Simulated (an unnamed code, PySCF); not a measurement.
C₂H₄BClO₂Si, SMILES OB(O)C#C[SiH2]Cl. Atoms are numbered in the order given.

```xyz
11

Si    -1.7966    -0.7758    -0.4992
Cl    -2.9935     0.6779     0.3507
C     -0.0453    -0.2665    -0.3897
C      1.1277     0.0767    -0.3150
B      2.6118     0.5240    -0.2139
O      3.6124    -0.2483    -0.6990
O      2.9467     1.7014     0.3634
H     -2.1800    -0.9295    -1.9266
H     -1.9914    -2.0455     0.2479
H      3.2947    -1.0656    -1.0921
H      2.1829     2.1905     0.6817
```
Charge 0, spin multiplicity 1.

Geometry optimised at PBE0-D3(BJ)/def2-SVP. This is a generated structure with no PubChem entry under its InChIKey; it may be hypothetical. The values are those of a single conformer.

Two levels are set side by side: PBE-D3(BJ)/def2-SVP (unnamed code) and PBE0-D3(BJ)/def2-SVP (unnamed code). Each level has its own optimised geometry; the coordinates shown are those of the second. Frequencies come from the Hessian of PySCF at each geometry. Differences are taken from unrounded values.

```tsv
quantity	PBE0-D3(BJ)
mean bond length (Å)	1.427
bond Si1–Cl2 (Å)	2.066
bond Si1–C3 (Å)	1.827
bond C3–C4 (Å)	1.224
bond C4–B5 (Å)	1.553
bond B5–O6 (Å)	1.354
bond B5–O7 (Å)	1.353
bond Si1–H8 (Å)	1.486
bond Si1–H9 (Å)	1.486
bond O6–H10 (Å)	0.961
bond O7–H11 (Å)	0.961
highest harmonic wavenumber (cm⁻¹)	3941
mean harmonic wavenumber (cm⁻¹)	1046
zero-point energy (kcal/mol)	40.38
```

What does PBE-D3(BJ) give, and how far is it from PBE0-D3(BJ)? (The exact figures need the calculation; the answer reports its results.)


| quantity | PBE-D3(BJ) | PBE-D3(BJ) minus PBE0-D3(BJ) |
|---|---|---|
| mean bond length (Å) | 1.438 | 0.010 |
| bond Si1–Cl2 (Å) | 2.081 | 0.015 |
| bond Si1–C3 (Å) | 1.831 | 0.004 |
| bond C3–C4 (Å) | 1.237 | 0.013 |
| bond C4–B5 (Å) | 1.552 | -0.002 |
| bond B5–O6 (Å) | 1.367 | 0.014 |
| bond B5–O7 (Å) | 1.367 | 0.014 |
| bond Si1–H8 (Å) | 1.498 | 0.012 |
| bond Si1–H9 (Å) | 1.498 | 0.012 |
| bond O6–H10 (Å) | 0.972 | 0.011 |
| bond O7–H11 (Å) | 0.973 | 0.011 |
| highest harmonic wavenumber (cm⁻¹) | 3775 | -167 |
| mean harmonic wavenumber (cm⁻¹) | 1007 | -39 |
| zero-point energy (kcal/mol) | 38.88 | -1.49 |

Exact exchange shortens and stiffens bonds; PBE has none. Differences between two approximate levels are no errors against the true value.
